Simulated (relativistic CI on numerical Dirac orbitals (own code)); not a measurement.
## Electric-dipole lines of At XLVIII

Calculated at this level of theory: Dirac-Coulomb-Breit CI, separate exchange-only KLI orbitals for each configuration, QED by a radiative potential, unscaled Slater integrals (own radial code, finite nucleus).

Configurations in the expansion (outside the closed core [Ar] 3d10): 4s²4p⁶4d², 4s²4p⁶4d4f, 4s²4p⁵4d³, 4s²4p⁵4d²4f, 4s4p⁶4d³, 4s4p⁶4d²4f, 4s²4p⁶4d5s, 4s²4p⁶4f5s, 4s²4p⁶4d5p, 4s²4p⁶4d5d, 4p⁶4d³4f, 4s²4p⁵4d²5s, 4s²4p⁶4d5f, 4s4p⁶4d4f5s, 4s²4p⁶4d5g, 4s²4p⁶5s5p, 4s²4p⁵4d²5d, 4s4p⁶4d²5s, 4s²4p⁶4d6s, 4s²4p⁶4d6d, 4s²4p⁶4f², 4s²4p⁵4f³, 4s4p⁶4f³, 4p⁶4d⁴, 4p⁵4d⁵, 4p⁵4d⁴4f, 4s²4p⁶4f5p, 4s²4p⁵4f²5p, 4s4p⁶4f²5p, 4s²4p⁶5s², 4s²4p⁵4f5s², 4s4p⁶4f5s², 4s²4p⁶5p², 4s²4p⁵4f5p², 4s4p⁶4f5p², 4p⁶4d³5s, 4p⁵4d⁴5s, 4p⁵4d³4f5s, 4s4p⁶4d5s², 4s4p⁵4d4f5s², 4p⁶4d4f5s². Double excitations out of closed p, d and f shells are left out; levels of such configurations are missing from the list, as are those of other unlisted configurations, and high levels can miss mixing partners. These lack a partner that the ground configuration has and come out too high: 4s²4p⁵4d²5s, 4s²4p⁵4d²5d, 4s4p⁶4d²5s.

| λ vac (nm) | Lower | Upper | A (s⁻¹) | log gf | S velocity/length |
| --- | --- | --- | --- | --- | --- |
| 2.8771 | 4s²4p⁶4d² ³F2 [1] | 4s²4p⁵4d³ ³D°1 [103] | 5.81e+12 | 0.33 | 0.83 |
| 2.8851 | 4s²4p⁶4d² ³F3 [3] | 4s²4p⁵4d³ ³G°4 [117] | 1.03e+12 | 0.06 | 0.83 |
| 2.8994 | 4s²4p⁶4d² ³F3 [3] | 4s²4p⁵4d³ ³D°2 [113] | 2.26e+12 | 0.15 | 0.81 |
| 2.9110 | 4s²4p⁶4d² ³P2 [4] | 4s²4p⁵4d³ ³S°1 [118] | 5.57e+12 | 0.33 | 0.80 |
| 2.9313 | 4s²4p⁶4d² ¹G4 [6] | 4s²4p⁵4d³ ³G°4 [117] | 3.47e+12 | 0.60 | 0.79 |
| 2.9328 | 4s²4p⁶4d² ¹G4 [6] | 4s²4p⁵4d³ ¹G°4 [116] | 3.10e+12 | 0.56 | 0.79 |
| 2.9334 | 4s²4p⁶4d² ¹G4 [6] | 4s²4p⁵4d³ ¹F°3 [115] | 3.97e+12 | 0.55 | 0.87 |
| 2.9354 | 4s²4p⁶4d² ³F3 [3] | 4s²4p⁵4d³ ³D°3 [111] | 1.94e+12 | 0.24 | 0.84 |
| 2.9455 | 4s²4p⁶4d² ³P1 [5] | 4s²4p⁵4d³ ³D°2 [113] | 3.04e+12 | 0.30 | 0.80 |
| 2.9526 | 4s²4p⁶4d² ³P0 [2] | 4s²4p⁵4d³ ³D°1 [103] | 2.72e+12 | 0.03 | 0.76 |
| 2.9553 | 4s²4p⁶4d² ¹D2 [8] | 4s²4p⁵4d³ ³D°3 [172] | 3.63e+12 | 0.52 | 0.84 |
| 2.9571 | 4s²4p⁶4d² ¹D2 [8] | 4s²4p⁵4d³ ³P°2 [171] | 4.85e+12 | 0.50 | 0.85 |
| 2.9586 | 4s²4p⁶4d² ³F4 [7] | 4s²4p⁵4d³ ³D°3 [164] | 3.91e+12 | 0.56 | 0.85 |
| 2.9605 | 4s²4p⁶4d² ³F3 [3] | 4s²4p⁵4d³ ³D°2 [110] | 3.33e+12 | 0.34 | 0.87 |
| 2.9663 | 4s²4p⁶4d² ³F4 [7] | 4s²4p⁵4d³ ³G°5 [161] | 5.08e+12 | 0.87 | 0.82 |
| 2.9697 | 4s²4p⁶4d² ³P2 [4] | 4s²4p⁵4d³ ³D°3 [111] | 1.60e+12 | 0.17 | 0.85 |
| 2.9718 | 4s²4p⁶4d² ³F4 [7] | 4s²4p⁵4d³ ³F°4 [159] | 5.35e+12 | 0.80 | 0.80 |
| 2.9749 | 4s²4p⁶4d² ¹D2 [8] | 4s²4p⁵4d³ ¹P°1 [168] | 5.67e+12 | 0.35 | 0.81 |
| 3.0350 | 4s²4p⁶4d² ³F2 [1] | 4s²4p⁵4d³ ³F°2 [102] | 4.49e+12 | 0.49 | 0.84 |
| 3.0983 | 4s²4p⁶4d² ³F3 [3] | 4s²4p⁵4d³ ³H°4 [108] | 1.41e+12 | 0.26 | 0.83 |
| 3.1273 | 4s²4p⁶4d² ³F3 [3] | 4s²4p⁵4d³ ⁵G°3 [104] | 1.23e+12 | 0.10 | 0.81 |
| 3.1400 | 4s²4p⁶4d² ¹G4 [6] | 4s²4p⁵4d³ ³I°5 [109] | 1.65e+12 | 0.43 | 0.83 |
| 3.9814 | 4s²4p⁶4d² ³F2 [1] | 4s²4p⁶4d4f ³G°3 [73] | 2.66e+12 | 0.65 | 0.86 |
| 4.0327 | 4s²4p⁶4d² ³F2 [1] | 4s²4p⁶4d4f ³G°3 [70] | 1.16e+12 | 0.30 | 0.86 |
| 4.0744 | 4s²4p⁶4d² ³P0 [2] | 4s²4p⁶4d4f ³D°1 [75] | 1.42e+12 | 0.03 | 0.90 |
| 4.0894 | 4s²4p⁶4d² ³F3 [3] | 4s²4p⁶4d4f ³F°3 [89] | 1.28e+12 | 0.35 | 0.83 |
| 4.0954 | 4s²4p⁶4d² ³F3 [3] | 4s²4p⁶4d4f ³G°4 [88] | 1.81e+12 | 0.61 | 0.88 |
| 4.1314 | 4s²4p⁶4d² ³P2 [4] | 4s²4p⁶4d4f ³D°2 [92] | 1.67e+12 | 0.33 | 0.84 |
| 4.1334 | 4s²4p⁶4d² ³P1 [5] | 4s²4p⁶4d4f ³P°1 [93] | 1.81e+12 | 0.14 | 0.85 |
| 4.1396 | 4s²4p⁵4d³ ³H°6 [23] | 4s²4p⁵4d²4f ³I7 [287] | 1.23e+12 | 0.67 | 0.86 |
| 4.1563 | 4s²4p⁶4d² ³P2 [4] | 4s²4p⁶4d4f ³F°3 [89] | 1.44e+12 | 0.42 | 0.85 |
| 4.1628 | 4s²4p⁶4d² ¹G4 [6] | 4s²4p⁶4d4f ³G°5 [91] | 2.06e+12 | 0.77 | 0.91 |
| 4.1890 | 4s²4p⁶4d² ¹G4 [6] | 4s²4p⁶4d4f ³G°4 [88] | 1.04e+12 | 0.39 | 0.78 |
| 4.2205 | 4s²4p⁵4d³ ³I°7 [46] | 4s²4p⁵4d²4f ³K8 [392] | 2.19e+12 | 1.00 | 0.86 |
| 4.2487 | 4s²4p⁶4d² ³F2 [1] | 4s²4p⁶4d4f ³F°2 [57] | 7.40e+11 | 0.00 | 0.84 |
| 4.2747 | 4s²4p⁶4d² ³F2 [1] | 4s²4p⁵4d³ ³F°2 [55] | 7.28e+11 | 0.00 | 0.85 |
| 4.4784 | 4s²4p⁶4d² ¹G4 [6] | 4s²4p⁵4d³ ¹F°3 [81] | 7.19e+11 | 0.18 | 0.83 |
| 4.5187 | 4s²4p⁶4d² ³F4 [7] | 4s²4p⁵4d³ ³F°4 [97] | 1.84e+12 | 0.71 | 0.76 |
| 4.5308 | 4s²4p⁶4d² ¹D2 [8] | 4s²4p⁵4d³ ³D°3 [99] | 1.38e+12 | 0.47 | 0.79 |
| 4.5313 | 4s²4p⁶4d² ¹G4 [6] | 4s²4p⁵4d³ ³D°3 [79] | 6.78e+11 | 0.16 | 0.83 |
| 4.5444 | 4s²4p⁶4d² ³F4 [7] | 4s²4p⁵4d³ ³D°3 [96] | 1.23e+12 | 0.42 | 0.84 |
| 4.5445 | 4s²4p⁶4d² ³F4 [7] | 4s²4p⁶4d4f ¹H°5 [95] | 1.15e+12 | 0.59 | 0.95 |
| 4.5577 | 4s²4p⁶4d² ¹D2 [8] | 4s²4p⁶4d4f ³P°2 [98] | 1.38e+12 | 0.33 | 0.86 |
| 4.5876 | 4s²4p⁶4d² ³F3 [3] | 4s²4p⁵4d³ ³D°2 [71] | 8.84e+11 | 0.14 | 0.77 |
| 4.6657 | 4s²4p⁶4d² ¹G4 [6] | 4s²4p⁵4d³ ³F°4 [72] | 8.76e+11 | 0.41 | 0.70 |

Terms are leading LS components. Brackets give the number of a level in order of energy, since labels repeat. The list gives strong lines, with weight on those to low levels, among the lowest 400 of 8130 levels, so that lines to higher ones, which can be the strongest, are missing. Levels whose partners in the same complex of configurations lie outside the list can be far off, and so can their lines. Rates are taken at the computed energies, electric ones in the length gauge. A velocity-to-length ratio far from 1 marks an uncertain rate.

At this charge energies of transitions that change n are usually good to better than 1 %, and those within a shell (Δn = 0) to a few per cent.

LS names give the leading component of a level, which can be under half, so a name can repeat, a term be missing and a line seem to break the LS rules.

The run behind this took 9.7 s of wall time on one thread of Intel Xeon 6975P-C (Granite Rapids). The host was shared with other jobs.
